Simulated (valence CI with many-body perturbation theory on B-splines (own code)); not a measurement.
Level structure of Pa9+

Computed by relativistic CI+MBPT: four valence electrons over a frozen Dirac-Fock core [Xe] 4f14 5d10, radial functions for each j: 8 s, 8 p, 9 d, 9 f, 6 g, 3 h, 2 i, with the one-electron correlation potential Σ1 (screened to all orders), the two-electron term Σ2, the three-electron term Σ3, Breit, model QED; selected single and double excitations, second order for the rest, scaled by the run's own slope (own B-spline code, finite nucleus).

No measured levels were compared; by estimate levels hold to about 250 cm⁻¹ or 0.2 % of their energy and the worst to 1 %, as in measured heavy ions of charge 2 to 7; those with d or f electrons hold less well. Core correlation moves these levels by up to 18000 cm⁻¹, and in measured spectra 5 to 20 % of such shifts remained as error; rates that hang on mixing are uncertain with them.

Levels 1 to 45 of 69, with energies above the lowest level, (6s^2 6p1/2^2) J=0. "Leading %" is the weight of the configuration and term that name the level; weights of strongly mixed levels are sums over their largest components and can fall short. In the jj column 3d3/2^4 stands for four electrons in 3d with j = 3/2. Lifetimes count E1, E2, E3, M1 and M2 decay at the calculated energies, and are blank where another channel may lead or the interval is too uncertain; long ones can be off by a factor of two.

```tsv
No.	Configuration	Term	J	E (eV)	Leading %	Lifetime	Second component	Leading jj
1	6s2 6p2	3P	0	0.000	72		26 % 6s2 6p2 1S	6s^2 6p1/2^2 (98 %)
2	6s2 6p2	3P	1	10.680	99	122 μs		6s^2 6p1/2 6p3/2 (99 %)
3	6s2 6p2	1D	2	11.531	60	1.65 ms	38 % 6s2 6p2 3P	6s^2 6p1/2 6p3/2 (97 %)
4	5f 6s2 6p	3G	3	19.901	70		22 % 5f 6s2 6p 1F	5f5/2 6s^2 6p1/2 (99 %)
5	5f 6s2 6p	3F	2	20.900	48	75.6 μs	24 % 5f 6s2 6p 1D	5f5/2 6s^2 6p1/2 (88 %)
6	5f 6s2 6p	3D	3	21.283	47	2.31 ms	34 % 5f 6s2 6p 3F	5f7/2 6s^2 6p1/2 (98 %)
7	5f 6s2 6p	3G	4	21.601	45		29 % 5f 6s2 6p 3F	5f7/2 6s^2 6p1/2 (98 %)
8	6s2 6p2	3P	2	23.255	52	55.9 μs	36 % 6s2 6p2 1D	6s^2 6p3/2^2 (88 %)
9	6s2 6p2	1S	0	25.295	71	37.1 μs	26 % 6s2 6p2 3P	6s^2 6p3/2^2 (96 %)
10	6s 6p3	5S°	2	30.135	40	885 ps	39 % 6s 6p3 3P°	6s 6p1/2^2 6p3/2 (92 %)
11	5f 6s2 6p	3F	3	31.428	36	63.3 μs	35 % 5f 6s2 6p 1F	5f5/2 6s^2 6p3/2 (94 %)
12	5f 6s2 6p	3F	4	32.083	49	83.0 μs	46 % 5f 6s2 6p 3G	5f5/2 6s^2 6p3/2 (54 %)
13	5f 6s2 6p	3D	2	32.360	51	53.1 μs	39 % 5f 6s2 6p 3F	5f5/2 6s^2 6p3/2 (96 %)
14	5f 6s2 6p	3G	5	32.751	98	126 μs		5f7/2 6s^2 6p3/2 (98 %)
15	5f 6s2 6p	3D	3	32.821	50	78.3 μs	25 % 5f 6s2 6p 1F	5f7/2 6s^2 6p3/2 (94 %)
16	5f 6s2 6p	3D	1	32.907	98	50.0 μs		5f5/2 6s^2 6p3/2 (98 %)
17	6s 6p3	3D°	1	33.072	43	75.1 ps	20 % 6s 6p3 3P°	6s 6p1/2^2 6p3/2 (88 %)
18	5f 6s2 6p	1G	4	33.563	70	79.3 μs	20 % 5f 6s2 6p 3F	5f7/2 6s^2 6p3/2 (53 %)
19	5f 6s2 6p	1D	2	34.581	64	83.6 μs	27 % 5f 6s2 6p 3D	5f7/2 6s^2 6p3/2 (94 %)
20	6s2 6p 6d	3F°	2	38.482	31	766 ps	25 % 5f 6s 6p2 5G°	5f5/2 6s 6p1/2^2 (55 %)
21	5f 6s 6p2	5G°	3	39.362	26	579 ps	20 % 5f 6s 6p2 3F°	5f5/2 6s 6p1/2^2 (75 %)
22	6s 6p3	3D°	2	39.552	39	1.17 ns	33 % 6s 6p3 5S°	6s 6p1/2 6p3/2^2 (73 %)
23	6s2 6p 6d	3F°	2	39.954	29	293 ps	21 % 5f 6s 6p2 5G°	6s^2 6p1/2 6d3/2 (45 %)
24	5f 6s 6p2	3F°	4	40.524	27	723 ps	26 % 5f 6s 6p2 5D°	5f7/2 6s 6p1/2^2 (92 %)
25	6s 6p3	3D°	3	40.990	51	590 ps	13 % 6s2 6p 6d 3F°	6s 6p1/2 6p3/2^2 (51 %)
26	5f2 6s2	3H	4	41.476	91	50.9 μs	6 % 5f2 6s2 1G	5f5/2^2 6s^2 (92 %)
27	6s2 6p 6d	3D°	1	41.884	51	13.7 ps	20 % 6s2 6p 6d 1P°	6s^2 6p1/2 6d3/2 (83 %)
28	5f 6s 6p2	3G°	3	42.058	27	255 ps	18 % 5f 6s 6p2 1F°	5f7/2 6s 6p1/2^2 (64 %)
29	5f2 6s2	3H	5	42.165	98	98.5 μs		5f5/2 5f7/2 6s^2 (98 %)
30	5f2 6s2	3F	2	42.219	91	10.7 μs	7 % 5f2 6s2 1D	5f5/2^2 6s^2 (78 %)
31	5f2 6s2	3F	3	42.726	98	20.0 μs		5f5/2 5f7/2 6s^2 (98 %)
32	5f2 6s2	3F	4	42.804	54	67.9 μs	39 % 5f2 6s2 1G	5f5/2 5f7/2 6s^2 (90 %)
33	5f2 6s2	3H	6	42.813	96	294 μs		5f7/2^2 6s^2 (71 %)
34	6s2 6p 6d	3P°	2	43.307	32	29.4 ps	19 % 6s2 6p 6d 3D°	6s^2 6p1/2 6d5/2 (69 %)
35	6s 6p3	3P°	0	43.585	93	127 ps		6s 6p1/2 6p3/2^2 (93 %)
36	5f2 6s2	1G	4	43.678	51	274 μs	44 % 5f2 6s2 3F	5f7/2^2 6s^2 (94 %)
37	6s2 6p 6d	3F°	3	43.692	39	46.3 ps	33 % 6s 6p3 3D°	6s^2 6p1/2 6d5/2 (52 %)
38	5f2 6s2	1D	2	44.159	59	6.27 μs	32 % 5f2 6s2 3P	5f5/2 5f7/2 6s^2 (69 %)
39	5f2 6s2	3P	0	44.309	94	4.05 μs	4 % 5f2 6s2 1S	5f5/2^2 6s^2 (75 %)
40	5f2 6s2	1I	6	44.596	96	123 μs		5f5/2 5f7/2 6s^2 (71 %)
41	5f2 6s2	3P	1	44.597	98	3.72 μs		5f5/2 5f7/2 6s^2 (98 %)
42	6s 6p3	3P°	1	44.713	36	42.3 ps	27 % 6s 6p3 3D°	6s 6p1/2 6p3/2^2 (82 %)
43	5f2 6s2	3P	2	45.171	66	7.16 μs	31 % 5f2 6s2 1D	5f7/2^2 6s^2 (86 %)
44	6s 6p3	1D°	2	45.342	57	29.4 ps	9 % 6s 6p3 3D°	6s 6p1/2 6p3/2^2 (72 %)
45	6s 6p3	3S°	1	45.746	32	28.2 ps	25 % 6s 6p3 1P°	6s 6p1/2 6p3/2^2 (88 %)
```

The ionisation energy to 6s2 6p 2P°_1/2 of the next ion comes out as 138.38 eV (NIST: 137 ± 2.2 eV (theoretical)). All 69 levels together are meant to be complete up to 53.045 eV.

Run time: the run behind this took 7.7 min on one thread of Intel Xeon at 2.3 GHz. The host was shared, so the time is rough.
